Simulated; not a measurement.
Input:

```yaml
crystal:
  periodic: [false, false, false]
  atoms:
    - { symbol: Si, position_ang: [0.0, 0.0, 0.0] }
    - { symbol: H, position_ang: [0.0, 0.0, 1.71] }
    - { symbol: Cl, position_ang: [2.0086, 0.0, -0.7093] }
    - { symbol: H, position_ang: [-0.6877, 1.1914, -0.4862] }
    - { symbol: Cl, position_ang: [-1.0032, -1.7381, -0.7093] }
    - { symbol: "N", position_ang: [0.0, 0.0, 3.07] }
    - { symbol: H, position_ang: [-0.496, -0.7725, 3.6] }
    - { symbol: H, position_ang: [0.496, 0.7725, 3.6] }
magnetization:
  spin_polarized: true
  initial_magnetization: 1
basis:
  gaussian: { orbitals: def2-SVP }
hamiltonian:
  xc: pbe0
  dispersion: d4
relax:
  f_tol: 0.15
  max_steps: 25
  restrain:
    - { distance: [1, 5], at: 1.06, k: 30.0 }
    - { distance: [0, 1], at: 2.66, k: 30.0 }
output:
  orbitals: {}
```

Launched with:

```bash
$ dft run input.yaml --threads 4 --pin off --max-ram 5120MiB --backend cpu --events-out ev --progress --plain --runs-dir out
```

Hardware: 4 threads of Arm Neoverse V2, with other jobs on the host.

Question: Roughly how long does this run take, and how much memory?

Answer: 41 s, with a peak of 0.28 GiB, for 25 ionic steps.
